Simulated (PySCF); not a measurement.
From one molecule to another.

First species: Isobutylaldehyde dimethyl acetal, C₆H₁₄O₂.
Geometry (PBE0-D3(BJ)/def2-SVP, Å), atoms numbered from 1 in this order:
```xyz
22
C6H14O2 angstrom
C     -1.3014    2.1909    0.5285
O     -0.1494    1.4386    0.2692
C     -0.3868    0.1276   -0.0861
O     -1.0091   -0.5193    0.9937
C     -1.7620   -1.6442    0.6621
C      0.9441   -0.5198   -0.4664
C      1.9075   -0.5189    0.7131
C      1.5348    0.1514   -1.6989
H     -1.8667    1.7877    1.3844
H     -1.9721    2.2178   -0.3528
H     -0.9803    3.2160    0.7572
H     -1.0844    0.0882   -0.9599
H     -1.1424   -2.4793    0.2836
H     -2.2710   -1.9850    1.5745
H     -2.5295   -1.4162   -0.1040
H      0.7060   -1.5675   -0.7251
H      1.4391   -0.9712    1.5988
H      2.1938    0.5108    0.9735
H      2.8215   -1.0833    0.4735
H      0.8404    0.1139   -2.5537
H      2.4707   -0.3401   -2.0050
H      1.7526    1.2092   -1.4891
```

Second species: ethylisocyanate, C₃H₅NO.
Cartesian coordinates in Å at the PBE0-D3(BJ)/def2-SVP level; atoms count from 1:
```xyz
10
C3H5NO angstrom
C     -1.1605   -0.5916    0.0420
C     -0.3330    0.6789   -0.0534
N      1.0643    0.4352   -0.1960
C      1.9815   -0.3032    0.0143
O      2.9478   -0.9504    0.1660
H     -2.2279   -0.3447    0.1428
H     -1.0338   -1.2104   -0.8588
H     -0.8635   -1.1907    0.9161
H     -0.6627    1.2832   -0.9135
H     -0.4923    1.3069    0.8402
```

Levels: PBE0/def2-SVPD for dipole moment, HOMO energy, LUMO energy, HOMO–LUMO gap, static isotropic polarisability and electronic spatial extent ⟨r²⟩ about the centre of nuclear charge; TDDFT PBE0/def2-SVPD for lowest singlet excitation; PBE0-D3(BJ)/def2-SVP for rotational constant A and rotational constant C. Geometries: PBE0-D3(BJ)/def2-SVP. Each structure is a single optimised conformer of the isolated species, non-relativistic unless stated; the electronic structure was computed with PySCF and density fitting.

Dipoles, sizes and rotational constants follow the conformer. The torsions of the flexible species, by atom-mapped SMILES:
- `[CH3:1][O:2][CH:3]([O:4][CH3:5])[CH:6]([CH3:7])[CH3:8]`: C1–O2–C3–O4 -63°, O2–C3–O4–C5 157°, O2–C3–C6–C7 62°
- `[CH3:1][CH2:2][N:3]=[C:4]=[O:5]`: C1–C2–N3–C4 -27°

(1) Which has the higher LUMO energy?

(2) Which of the two has the higher HOMO–LUMO gap, and by how much?

(3) Which has the higher HOMO energy?

(4) Which has the higher rotational constant C?

(5) Which of the two has the higher dipole moment, and by how much?

(6) Which has the higher rotational constant A?

(7) Which has the higher S1 energy?

(8) Which has the higher static isotropic polarisability?

## Answers

(1) The first: 0.65 eV against 0.29 eV, a difference of 0.36 eV.

(2) The second: 8.35 eV against 8.14 eV, a difference of 0.21 eV.

(3) The first: -7.49 eV against -8.06 eV, a difference of 0.57 eV.

(4) The second: 2.466 GHz against 1.234 GHz, a difference of 1.232 GHz.

(5) The second: 3.29 D against 1.74 D, a difference of 1.55 D.

(6) The second: 16.319 GHz against 2.207 GHz, a difference of 14.112 GHz.

(7) The first: 7.00 eV against 6.63 eV, a difference of 0.37 eV.

(8) The first: 85.0 au against 47.2 au, a difference of 37.8 au.

On the first: S1 lies 1.14 eV below the HOMO–LUMO gap; its leading configuration is HOMO→LUMO, weight 0.95. A dipole of 1.74 D is allowed in C1, and pure rotational transitions are dipole-allowed.

On the second: The dipole equals about 11.0 × 10⁻³⁰ C·m (1 D = 3.33564 × 10⁻³⁰ C·m). The polarisability is 6.99 Å³ as a volume (1 au = 0.148185 Å³), or 1.24 au for each of the 38 electrons.

Wall-clock times with 10 to 22 atoms in the input: PBE0-D3(BJ)/def2-SVP geometry optimisation (2 runs), 17 s to 3.1 min each; TDDFT PBE0/def2-SVPD (2 runs), 12 s to 9.3 min each. They ran on one thread of Arm Neoverse N1 or Arm Neoverse V2. Each time covers all that its run computed. The hosts were shared with other jobs.
